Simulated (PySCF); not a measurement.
C2H6Be, charge -1, doublet, at a GFN2-xTB geometry (such geometries of metal compounds can be far from the true shape) (a state made from the parent by changing its charge; the spin is typed, not shown lowest); PySCF with PBE/cc-pVDZ, IEF-PCM(methanol).

Here is a job for PySCF.
```python
from pyscf import gto, scf, dft, solvent

mol = gto.Mole()
mol.atom = '''
    Be   -0.46781436    0.68830953   -0.47740615
    C     1.23807898    0.04949213   -0.91175985
    H     1.20601424   -1.04066194   -1.07146008
    H     1.92435964    0.19328121   -0.06106548
    H     1.78674978    0.44707580   -1.78707162
    C    -1.12643265   -0.21376077    1.02569531
    H    -1.17420685   -1.29700388    0.82659897
    H    -2.11709663    0.03897359    1.44995153
    H    -0.42444069   -0.10929104    1.86905856
'''
mol.basis = 'cc-pvdz'
mol.charge = -1
mol.spin = 1
mol.verbose = 3
mol.build()

mf = dft.UKS(mol)
mf.xc = 'pbe'
mf = mf.PCM()
mf.with_solvent.method = 'IEF-PCM'
mf.with_solvent.eps = 32.613
mf.kernel()
mf.analyze()
```

Predict the main parts of the log of this PySCF run.


```
WARN: PCM is an experimental feature. It is still in testing.
Features and APIs may be changed in the future.

converged SCF energy = -94.4509823513999  <S^2> = 0.75103713  2S+1 = 2.0010369
**** MO energy ****
                             alpha | beta                alpha | beta
MO #1   energy= -9.82548876457424  | -9.82469624342119  occ= 1 | 1
MO #2   energy= -9.82546178108754  | -9.82466863506716  occ= 1 | 1
MO #3   energy= -3.75304050832243  | -3.74813112556719  occ= 1 | 1
MO #4   energy= -0.563015362559234 | -0.561556705676453 occ= 1 | 1
MO #5   energy= -0.553242994188061 | -0.552042864142948 occ= 1 | 1
MO #6   energy= -0.302468953397147 | -0.301453549001154 occ= 1 | 1
MO #7   energy= -0.302196066101064 | -0.300693026539754 occ= 1 | 1
MO #8   energy= -0.289594884767083 | -0.288682584487805 occ= 1 | 1
MO #9   energy= -0.284999735377723 | -0.283802070687289 occ= 1 | 1
MO #10  energy= -0.229905973363693 | -0.220531399856381 occ= 1 | 1
MO #11  energy= -0.170630901343688 | -0.165657351272569 occ= 1 | 1
MO #12  energy= -0.0833902448794044 | -0.0203590068476518 occ= 1 | 0
MO #13  energy= -0.00557949370652366 | 0.0178463342211246 occ= 0 | 0
MO #14  energy= 0.0633977012034943 | 0.0685105259858791 occ= 0 | 0
MO #15  energy= 0.0639802846374658 | 0.0758874769496534 occ= 0 | 0
MO #16  energy= 0.116424926546923  | 0.120970792041437  occ= 0 | 0
MO #17  energy= 0.118705589429327  | 0.122922384012436  occ= 0 | 0
MO #18  energy= 0.149372205947334  | 0.154268183311612  occ= 0 | 0
MO #19  energy= 0.157874887092886  | 0.164448723732625  occ= 0 | 0
MO #20  energy= 0.162881975855532  | 0.168782014603019  occ= 0 | 0

To work with the spin densities directly, `use mulliken_meta_spin()` only printing them here.

 ** Mulliken spin pop alpha/beta on meta-lowdin orthogonal AOs **
 ** Mulliken Spin Density (per atom)  **
spin density of  0 Be =      0.74394
spin density of  1 C =      0.11958
spin density of  2 H =      0.00373
spin density of  3 H =      0.00335
spin density of  4 H =      0.00139
spin density of  5 C =      0.11953
spin density of  6 H =      0.00335
spin density of  7 H =      0.00140
spin density of  8 H =      0.00373
 ** Mulliken pop alpha/beta on meta-lowdin orthogonal AOs **
 ** Mulliken atomic charges   ( Nelec_alpha | Nelec_beta ) **
charge of  0Be =      0.46824  (     2.13785      1.39391 )
charge of  1C =     -0.94524  (     3.53241      3.41283 )
charge of  2H =      0.07330  (     0.46522      0.46149 )
charge of  3H =      0.07339  (     0.46498      0.46163 )
charge of  4H =      0.06446  (     0.46847      0.46708 )
charge of  5C =     -0.94532  (     3.53243      3.41289 )
charge of  6H =      0.07343  (     0.46496      0.46161 )
charge of  7H =      0.06447  (     0.46846      0.46707 )
charge of  8H =      0.07328  (     0.46522      0.46150 )

WARN: System has nonzero charge -1; the dipole moment is origin-dependent.
Location of origin: [0. 0. 0.]

Dipole moment(X, Y, Z, Debye):  2.35730, -3.47105,  2.40672
```
